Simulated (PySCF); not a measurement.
Species: Ag(CO)(CF3), C2AgF3O (singlet state).
Cartesian coordinates in Å at the PBE0-D3(BJ)/def2-SVP level; atoms count from 1:
```xyz
7
C2AgF3O angstrom
Ag    -0.011    0.010    0.685
C     -0.036    0.085    2.741
O     -0.048    0.127    3.864
C      0.018   -0.047   -1.421
F     -1.097   -0.592   -1.961
F      1.049   -0.764   -1.925
F      0.125    1.181   -1.982
```

The closed-shell ground state was solved at several levels (PySCF, density fitting, gas phase). Atoms past krypton carry effective core potentials; spin–orbit coupling is left out.

```json
{"level": "CAM-B3LYP/def2-SVPD", "basis functions": "166", "HOMO (eV)": "-8.57", "LUMO (eV)": "-1.82", "gap (eV)": "6.75", "dipole (D)": "6.82"}
{"level": "B3LYP/pcSseg-1 (def2-TZVP on Ag)", "basis functions": "142", "HOMO (eV)": "-6.92", "LUMO (eV)": "-3.09", "gap (eV)": "3.83", "dipole (D)": "6.22"}
```

Problem. Estimate the row for PBE0/pcSseg-1 (def2-TZVP on Ag), a basis of 142 functions; the other rows only guide the guess.

Solution. HOMO -7.06 eV, LUMO -2.82 eV, gap 4.24 eV, dipole 6.36 D.

Problem. Over all these levels, which gives the widest orbital gap and which the narrowest?

Solution. CAM-B3LYP/def2-SVPD (range-separated hybrid) has the widest, 6.75 eV, and B3LYP/pcSseg-1 (def2-TZVP on Ag) (global hybrid, 20 % exact exchange) the narrowest, 3.83 eV. Functional and basis both differ between the two, so the spread mixes both effects.

Problem. How far do the dipole and the HOMO energy spread over the levels?

Solution. The dipole runs from 6.22 to 6.82 D (mean 6.47 D) and the HOMO from -8.57 to -6.92 eV.

Wall time of the runs with 7 atoms in the input: PBE0/pcSseg-1 Ag:def2-TZVP NMR shielding, 11 s; B3LYP/pcSseg-1 Ag:def2-TZVP NMR shielding, 12 s; TDDFT CAM-B3LYP/def2-SVPD, 51 s. They ran on one thread (processor not recorded). Each time covers all that its run computed.
